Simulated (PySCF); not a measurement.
Match each property card to its molecule.

Structures:
1. `CC(C)N1[SiH2]CC[SiH2]1`
2. `[N]#[Mo]([NH2])([NH2])[NH2]`
3. `C=C(C)[C@@H]1BCCC1`
4. `c1pccc(C)c1C`

Card P (geometry PBE0-D3(BJ)/def2-SVP):
- Rotational constants A, B, C: 2.932, 1.505, 1.007 GHz
- Static isotropic polarisability (wB97X-D/def2-SVPD): 107.6 au
- Point group: Cs
- Strongest line among the 6 lowest singlet transitions (TDDFT wB97X-D/def2-SVPD): S5 at 5.98 eV (207 nm, f = 0.298)
- Dipole moment (wB97X-D/def2-SVPD): 2.49 D

Card Q (geometry PBE0-D3(BJ)/def2-SVP):
- Rotational constants A, B, C: 3.463, 3.461, 2.733 GHz
- Static isotropic polarisability (PBE0/def2-SVPD): 74.5 au
- Strongest line among the 10 lowest singlet transitions (TDDFT PBE0/def2-SVPD): S1/S2 at 4.99 eV (248 nm, f = 0.102 summed over these states)
- Vertical ionisation energy (ΔSCF PBE0/def2-SVPD): 8.73 eV
- Point group: C3v
- HOMO energy (PBE0/def2-SVPD): -6.95 eV
- Lowest triplet excitation (Tamm–Dancoff) (TDA PBE0/def2-SVPD): 4.19 eV

Card R (geometry PBE0-D3(BJ)/def2-SVP):
* Rotational constants A, B, C: 3.976, 1.258, 1.236 GHz
* Static isotropic polarisability (wB97X-D/def2-SVPD): 95.9 au
* Dipole moment (wB97X-D/def2-SVPD): 0.90 D
* Vertical ionisation energy (ΔSCF wB97X-D/def2-SVPD): 8.73 eV
* Point group: C1
* Strongest line among the 10 lowest singlet transitions (TDDFT wB97X-D/def2-SVPD): S5 at 7.07 eV (175 nm, f = 0.272)

Card S (geometry PBE0-D3(BJ)/def2-SVP):
* Rotational constants A, B, C: 2.193, 1.064, 0.866 GHz
* Static isotropic polarisability (PBE0/def2-SVPD): 117.7 au
* Core binding energies (ΔSCF SCAN, pcX-2 on the ionised atom, pcseg-1 elsewhere, spin-free X2C, 2p3/2 from a spin–orbit splitting computed afterwards within the 2p shell): Si2p3/2 106.4 (×2), C1s 290.0 (×2), C1s 290.3 (×2), C1s 291.4, N1s 403.4, Si1s 1846.2 (×2) eV
* Vertical ionisation energy (ΔSCF PBE0/def2-SVPD): 8.31 eV
* Point group: C1
* 13C chemical shifts (computed TMS as zero) by class (GIAO B97-2/pcSseg-1): 47.9 (1 C), 25.9 (2 C), 6.9 (2 C) ppm

All species are isolated and taken at one optimised geometry (atoms past krypton carry core potentials, spin–orbit coupling is left out); the electronic structure was computed with PySCF and density fitting. NMR classes are plain means over equivalent atoms (diastereotopic ones count apart unless rotation or inversion swaps them), as if these changed places fast.

Question: Which card belongs to which structure?

Answer: P = 4, Q = 2, R = 3, S = 1. What ties each card to its structure:
- 1 (card S), C5H15NSi2, monoisotopic mass 145.1 u, 8 heavy atoms: 5 C in 3 classes; core lines of C, N and Si; the least shielded carbon (47.9 ppm) is an sp3 carbon bound to nitrogen; an asymmetric top with C = 0.866 GHz, the lowest such constant on the cards; polarisability 117.7 au for 80 electrons.
- 2 (card Q), H6MoN4, monoisotopic mass 160.0 u, 5 heavy atoms: point group C3v; an oblate symmetric top (constants that symmetry makes equal differ by optimisation noise) with C = 2.733 GHz, the highest such constant on the cards; polarisability 74.5 au for 76 electrons.
- 3 (card R), C7H13B, monoisotopic mass 108.1 u, 8 heavy atoms: an asymmetric top with C = 1.236 GHz; polarisability 95.9 au for 60 electrons; dipole 0.90 D.
- 4 (card P), C7H9P, monoisotopic mass 124.0 u, 8 heavy atoms: point group Cs; an asymmetric top with C = 1.007 GHz; polarisability 107.6 au for 66 electrons; dipole 2.49 D.

Timing: 10 timed runs behind this (inputs of 11 to 23 atoms) took 30 s to 6 min of wall time each (median 2.5 min), on one thread of Arm Neoverse N1 or Arm Neoverse V1 (where recorded). Among them: B97-2/pcSseg-1 NMR shielding (23 atoms), 86 s; PBE0-D3(BJ)/def2-SVP geometry optimisation (4 runs, 11 to 23 atoms), 30 s to 5 min each; TDDFT wB97X-D/def2-SVPD (2 runs, 17 to 21 atoms), 54 s to 4.6 min each; TDDFT PBE0/def2-SVPD (2 runs, 11 to 23 atoms), 63 s to 6 min each. Each time covers all that its run computed. Some hosts were shared with other jobs.
